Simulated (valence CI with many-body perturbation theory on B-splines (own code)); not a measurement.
## Sensitivity of CI+MBPT for Md LXX

Computed by valence CI with perturbative core correlation (CI+MBPT): four valence electrons over a frozen Dirac-Fock core [Ar] 3d10, a basis of 6 s, 6 p, 5 d, 3 f, 1 g functions for each j, with the one-electron correlation potential Σ1, the two-electron term Σ2, the three-electron term Σ3, Breit, model QED; selected CI, second order for the rest, scaled by the run's own slope (own B-spline code, finite nucleus).

The last digits are not significant, and no measured levels were compared; by estimate large intervals hold to a few tenths of a per cent, small ones and those within an open d or f shell to about a per cent.

The reference run has the lowest level (4s^2 4p1/2^2) J=0 and an ionisation energy of 5585.27 eV. Its largest variational space holds 9996 state functions.

Levels are named by their leading jj configuration (3d3/2^4 stands for four electrons in 3d with j = 3/2), which in mixed levels can hold well under half, so a name can repeat and another be missing.

Changed runs:
A. correlating orbitals by l 3 3 3 2 1 → 5 3 3 1 2
B. highest l with Σ1, explicit Σ2 and valence Breit (higher l get mean screening factors) 3 → 1
C. cutoff of virtual states (hartree) 20402 → 296000
D. scale of Σ1 1 → 3 (bad on purpose)

Excitation energies of the reference run in cm⁻¹, and shifts in cm⁻¹:

| Level | Reference | A | B | C | D |
| --- | --- | --- | --- | --- | --- |
| (4s^2 4p1/2 4p3/2) J=1 | 4165420 | -124 | +74 | +44 | +10342 |
| (4s^2 4p1/2 4p3/2) J=2 | 4216740 | -54 | +114 | +44 | +10335 |
| (4s 4p1/2^2 4p3/2) J=2 | 5583200 | -3.5 | -172 | +38 | +6557 |
| (4s 4p1/2^2 4p3/2) J=1 | 5759980 | +126 | -2304 | +39 | +6436 |
| (4s^2 4p1/2 4d3/2) J=2 | 6196380 | +5.3 | -50856 | +59 | +3514 |
| (4s^2 4p1/2 4d3/2) J=1 | 6442730 | +215 | -52316 | +58 | +3780 |
| (4s^2 4p1/2 4d5/2) J=2 | 7145250 | +36 | -55194 | +60 | +7373 |
| (4s^2 4p1/2 4d5/2) J=3 | 7160820 | +88 | -53238 | +60 | +7385 |
| (4s 4p1/2^2 4d3/2) J=1 | 7630030 | +218 | -52603 | +53 | -250 |
| (4s 4p1/2^2 4d3/2) J=2 | 7682300 | +263 | -51725 | +53 | -211 |
| (4s^2 4p3/2^2) J=2 | 8423480 | -140 | +25 | +88 | +20619 |
| (4s^2 4p3/2^2) J=0 | 8538850 | -46 | +119 | +88 | +20669 |
| Ionisation energy (eV) | 5585.27 | -0.035 | -0.028 | +0.0073 | +4.82 |

Cost: 5 timed runs behind this took 27 to 52 s of wall time each (median 44 s), on one thread of Arm Neoverse N1. The hosts were shared, so the times are rough.
